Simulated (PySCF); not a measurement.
NMR problem set

PySCF 2.14 calculation with spin–spin couplings from B3LYP/pcJ-1 (spin–dipole term left out of most H,H and C,H couplings), GFN2-xTB geometry and NMR shieldings at PBE0/pcSseg-1/GIAO; non-relativistic, no solvent model, rapidly exchanging positions averaged, a single conformation.

Referencing at the same level of theory: ¹H (σ = 31.72 ppm) and ¹³C (σ = 186.93 ppm) vs TMS. Multiplet labels drop J under 1 Hz and among equivalent protons, and merge close values. Unscaled 3J(H,H) run several per cent high. Splittings of carbon signals by F and P are missing where no couplings were computed. Where no couplings were computed, multiplicities follow the n + 1 count of equivalent neighbours, and m marks all less simple cases (inequivalent or close neighbours, rings, F or P nearby). Shifts are as computed. Against solution values, carbons near 30 ppm lie about +3 ppm off and those near 130 ppm about +5 ppm. Of 1211 compounds with measured shifts, 218 miss one by over three times the rms of a fit or turn the order of signals round; such compounds aren't used in these exercises.

Task: C4H6O2. ¹H NMR (300 MHz, computed): δ 9.31 (s, 1H), 2.79 (q, J = 7.3 Hz, 2H), 1.15 (t, J = 7.3 Hz, 3H). ¹³C{¹H} NMR (computed): δ 205.8, 197.3, 34.2, 8.1. What is it?

Result: `InChI=1S/C4H6O2/c1-2-4(6)3-5/h3H,2H2,1H3`. Rings plus π bonds: 2 (no ring in the answer). 4 carbon signals for 4 carbons: no two carbons are equivalent. Carbon types of the structure: 1 × C, 1 × CH, 1 × CH2, 1 × CH3, which accounts for all hydrogens. δC 205.8: ketone carbonyl carbon; the double bond to the heteroatom, with no lone-pair donor beside it, deshields it most. δC 197.3: aldehyde carbonyl carbon; low-lying n→π* states of the double bond to the heteroatom give a large paramagnetic term (-258 ppm). δC 34.2: sp3 CH2 α to a carbonyl; the adjacent C=O deshields it moderately. δH 9.31: hydrogen on an aldehyde carbonyl carbon; the C=O anisotropy and electron withdrawal place aldehyde protons far downfield. The protons at 1.15 and 2.79 share a coupling of 7.3 Hz (vicinal).

The data come from this structure; uniqueness wasn't tested.

Task: C9H11P. ¹H NMR (300 MHz, computed): δ 9.04 (m, 1H), 7.90 (m, 1H), 7.76 (m, 1H), 2.62 (s, 3H), 1.92 (m, 1H), 1.40 (m, 2H), 1.02 (m, 2H). ¹³C{¹H} NMR (computed): δ 191.4 (C), 165.7 (CH), 143.9 (C), 138.5 (CH), 136.7 (CH), 26.4 (CH3), 25.7 (CH), 22.7 (CH2). Identify the compound.

Result: SMILES Cc1ccpc(C2CC2)c1. 8 carbon signals for 9 carbons: some carbons are equivalent by symmetry or fast rotation. Carbon types of the structure: 2 × C, 4 × CH, 2 × CH2, 1 × CH3, which accounts for all hydrogens. δC 191.4, 143.9: substituted aromatic carbon. δC 165.7, 138.5, 136.7: aromatic CH. δH 9.04, 7.90, 7.76: hydrogen on an aromatic CH; aromatic region. δH 2.62: hydrogen on a methyl carbon on an aromatic ring; benzylic-type position, deshielded by the ring.

This is the structure that produced the data.

Wall-clock times: B3LYP/pcJ-1 indirect spin-spin coupling (12 atoms), 47 s; PBE0/pcSseg-1 NMR shielding (2 runs, 12 to 21 atoms), 18 s to 2.2 min each. They ran on one thread (processor not recorded). This isn't a like-for-like benchmark.
